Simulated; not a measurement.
A set of 12 reactions (silylene extrusion), with CCSD(T)/CBS values in kJ/mol:

```json
{"reaction": "`S[SiH2][GaH][I]` → `[GaH2][I]` + `[SiH]S`", "ΔE": "192.3"}
{"reaction": "`CB(F)C[SiH3]` → `CB(C)F` + `[SiH2]`", "ΔE": "244.3"}
{"reaction": "`F[SiH](Br)Br` → `FBr` + `[SiH]Br`", "ΔE": "670.1"}
{"reaction": "`F[SiH](Cl)N[SiH3]` → `F[Si]Cl` + `N[SiH3]`", "ΔE": "232.3"}
{"reaction": "`N[SiH](O)[GaH2]` → `[OH][GaH2]` + `N[SiH]`", "ΔE": "195.3"}
{"reaction": "`C[SiH2][SiH2]N` → `N[SiH3]` + `C[SiH]`", "ΔE": "228.1"}
{"reaction": "`C[SiH2][SiH2]N` → `C[SiH2]N` + `[SiH2]`", "ΔE": "225.2"}
{"reaction": "`F[SiH](Br)Br` → Br₂ + `F[SiH]`", "ΔE": "491.8"}
{"reaction": "`NC[SiH](O)F` → CH₃NH₂ + `O[Si]F`", "ΔE": "134.7"}
{"reaction": "`C[SiH2][SiH2]N` → `C[SiH3]` + `N[SiH]`", "ΔE": "146.4"}
{"reaction": "`C[Si](C)(C)[AlH2]` → `[CH3][AlH2]` + `C[Si]C`", "ΔE": "219.1"}
{"reaction": "`N[SiH](O)[GaH2]` → `[GaH3]` + `N[Si]O`", "ΔE": "138.8"}
```

Calculated with an electronic-structure code (gas phase, PBE0-D4/def2-TZVP geometries, no zero-point term in ΔE). CCSD(T)/CBS is the MP2 limit (def2-TZVPP, def2-QZVPP) plus CCSD(T) − MP2 in def2-TZVPP, frozen cores. This one scheme is used for every species. DFT in def2-TZVPP. B3LYP here is the variant with VWN-RPA as its local correlation; programs differ in this. Elements past krypton have def2 core potentials. For Br, Ga, I outer-core shells are correlated without core-valence functions, which leaves a few kJ/mol of doubt a bond. Scalar relativity is left out up to krypton. One conformer a species, not always the lowest.

Q: Give the mean, mean absolute and largest difference (level minus CCSD(T)/CBS, kJ/mol) for: BLYP-D4, B97M-V, B3LYP-D4, r2SCAN0-D4, BHLYP-D4, r2SCAN0, BHLYP, HF/def2-SVP, MP2/def2-SVP, CCSD/def2-SVP, HF/def2-TZVPP, MP2/def2-TZVPP, SCS-MP2/def2-TZVPP, HF/def2-QZVPP. (An estimate is asked.)

A: the program gave:
```
             level   mean  mean absolute  largest
           BLYP-D4  -25.7           25.7    -64.3
            B97M-V   -6.9            7.3    -21.7
          B3LYP-D4  -10.8           10.8    -32.1
        r2SCAN0-D4   20.3           20.3     28.4
          BHLYP-D4    5.2            5.2     12.5
           r2SCAN0   17.1           17.1     25.9
             BHLYP   -8.8            8.8    -16.3
       HF/def2-SVP  -20.5           20.5    -32.1
      MP2/def2-SVP   -2.4            8.0    -30.5
     CCSD/def2-SVP  -23.3           23.3    -43.0
     HF/def2-TZVPP  -15.6           16.2    -29.1
    MP2/def2-TZVPP   10.4           10.4     27.0
SCS-MP2/def2-TZVPP   -2.6            4.0     -8.0
     HF/def2-QZVPP  -16.4           16.8    -30.2
```

The largest T1 diagnostic in the set is 0.016, for `[SiH]S` (customary mark 0.02).

CCSD(T)/CBS is a level of theory with its own doubt, and the functionals carry their triple-zeta basis error, so these figures describe this set and don't rank the functionals.

Wall times of runs on species here (2 to 16 atoms): CCSD(T)/def2-SVP single point (29 runs), 0.15 to 12 s each on 2 to 4 threads; PBE0-D4/def2-TZVPP single point (29 runs), 0.25 to 6 s each on 2 to 4 threads; B3LYP-D4/def2-TZVPP single point (29 runs), 0.3 to 9.5 s each on 2 to 4 threads; CCSD(T)/def2-TZVPP single point (29 runs), 0.35 s to 26 min each on 2 to 4 threads; CCSD(T)/def2-QZVPP single point (15 runs), 2.1 s to 6.2 min each on 2 to 4 threads, plus one NVIDIA H100 GPU for 5 of the runs; PBE0-D4/def2-TZVP vibrational analysis (29 runs), 0.9 s to 5.8 min each on 2 to 4 threads. They ran on various AMD EPYC, Arm Neoverse and Intel Xeon processors (where recorded). Some hosts and some GPUs were shared, and the program was a development build.
